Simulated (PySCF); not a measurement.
Numbering as in the mapped SMILES `[O:1]=[C:2]([OH:3])[CH2:4][CH2:5][O:6][C:7]([F:8])([F:9])[F:10]`. Hydrogens are named by the atom that carries them.

Level of theory: NMR shieldings at PBE0/pcSseg-1/GIAO, GFN2-xTB geometry, in PySCF 2.14 (isolated molecule, no relativistic terms, fast rotation and ring inversion assumed for equivalent nuclei, one computed conformer).

Referencing at the same level of theory: $^{13}$C (σ = 186.93 ppm), $^{1}$H (σ = 31.72 ppm) vs TMS; $^{17}$O (σ = 336.08 ppm) against H2O; CFCl3 for $^{19}$F (σ = 170.95 ppm).

| atoms | nucleus | count | Hirshfeld charge | δ (ppm) |
| --- | --- | --- | --- | --- |
| H(C4) | $^{1}$H | 2 | 0.06 | 2.94 |
| O3 | $^{17}$O | 1 | -0.17 | 209.9 |
| O1 | $^{17}$O | 1 | -0.26 | ? |
| O6 | $^{17}$O | 1 | -0.13 | ? |
| C5 | $^{13}$C | 1 | 0.01 | 66.6 |
| C7 | $^{13}$C | 1 | 0.31 | 130.7 |
| F8/F9/F10 | $^{19}$F | 3 | -0.10 | -78.1 |
| H(C5) | $^{1}$H | 2 | 0.04 | ? |
| C4 | $^{13}$C | 1 | -0.07 | 34.7 |
| H(O3) | $^{1}$H | 1 | 0.19 | 6.33 |
| C2 | $^{13}$C | 1 | 0.22 | 174.6 |

Fill in the missing shifts.

Answers


- H(C5): 4.42 ppm, hydrogen on an sp3 CH2 bonded to O; its carbon carries O, which withdraws density
- O1: 438.2 ppm, carbonyl oxygen
- O6: 107.9 ppm, ether oxygen

OH and NH positions are those of a molecule without intermolecular hydrogen bonds; in solution they move with solvent, concentration and temperature, and exchange usually removes their couplings. Shifts are as computed. Against solution values, carbons near 30 ppm lie about +3 ppm off and those near 130 ppm about +5 ppm. Of 1211 compounds with measured shifts, 218 miss one by over three times the rms of a fit or turn the order of signals round; such compounds aren't used in these exercises. In solution the two oxygens of a carboxylic acid exchange roles by proton transfer and give one 17O line. Hydrogen bonding in solution shields acid and N–H amide carbonyl oxygens by tens of ppm. The C=O carbon of an acid or of an amide with N–H lies up to 10 ppm further downfield in solution, through hydrogen bonding that the calculation lacks. Unscaled 19F shifts against computed CFCl3 carry errors that often reach 10 to 50 ppm. Unscaled 17O shifts of doubly bonded oxygen tend to come out too high, by tens of ppm or more. Experimental scales use liquid or dissolved standards, which lie at an offset from isolated H2O (liquid H2O: subtract about 36 ppm).

Time and hardware: the PBE0/pcSseg-1 NMR shielding run behind this (15 atoms in its input) took 28 s of wall time on one thread of Arm Neoverse V1, with a peak memory of 0.79 GiB. The host was shared with other jobs, which can slow a run.
